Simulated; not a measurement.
Problem. Coherent X-ray form factor from a spherical all-electron density. Calculated with a radial shooting solver on a logarithmic mesh with Libxc functionals: non-relativistic Kohn-Sham, BLYP, spin-polarised, spherical densities, point nucleus.

sin(theta)/lambda (1/angstrom),f0 (electrons)
0.05,92.242
0.1,90.075
0.15,86.784
0.2,82.755
0.25,78.380
0.3,73.984
0.4,65.888
0.5,59.094
0.6,53.421
0.8,44.405
1,37.706
1.25,31.481
1.5,26.457
2,18.749

The species is in the configuration that NIST lists as its ground one. Which atom or ion scatters so?

Solution. The einsteinium ion Es6+, [Rn] 5f7. Extrapolating in s^2 from the first two rows gives f0(0) = 93.0, near the electron count 93; among species with that count, the fall with angle is slower the higher Z, and the table is that of Z = 99; from so few rows the species is fixed only to a neighbour or two.

Cost: the run behind this needed 0.25 s of wall time on one thread (processor not recorded).
